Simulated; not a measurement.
Results of a calculation; reference values are marked as such.
All-electron atom: Cm8+ in [Hg] 5f5 6p3 (the NIST ground configuration). Code: a radial shooting solver on a logarithmic mesh with Libxc functionals. Model: scalar-relativistic Kohn-Sham, r2SCAN, spin-polarised, spherical densities, finite nucleus; open shells are filled with parallel spins first (spin-orbit coupling, left out, can overturn this in heavy ions); meta-GGA in the generalised Kohn-Sham scheme; Fermi nuclear charge, rms radius 5.8153 fm.

Normalised radial functions P(r) = r R(r), r in bohr:

```
   r/bohr * 5f down (the largest magnitude, 1.07, reaches the edge; | marks zero)
 0.001237                             *
  0.00165                             *
   0.0022                             *
 0.002935                             *
 0.003914                             *
 0.005221                             *
 0.006963                             *
 0.009287                             *
  0.01239                             *
  0.01652                             *
  0.02204                             *
  0.02939                             *
   0.0392                             |*
   0.0527                             |*
  0.07029                             |  *
  0.09375                             |    *
    0.125                             |        *
   0.1668                             |            *
   0.2224                             |             *
   0.2967                             |          *
   0.3957                             *
   0.5278               *             |
   0.7039    *                        |
   0.9388  *                          |
    1.252        *                    |
     1.67                 *           |
    2.228                        *    |
    2.971                            *|
    3.963                             *
```

5f down (empty): eigenvalue -105.19 eV, 1 radial node at r = 0.398 bohr, <r> = 1.04 bohr, 90 % of the charge inside 1.57 bohr.

The calculation behind this took 0.3 s of wall time on one thread (processor not recorded).
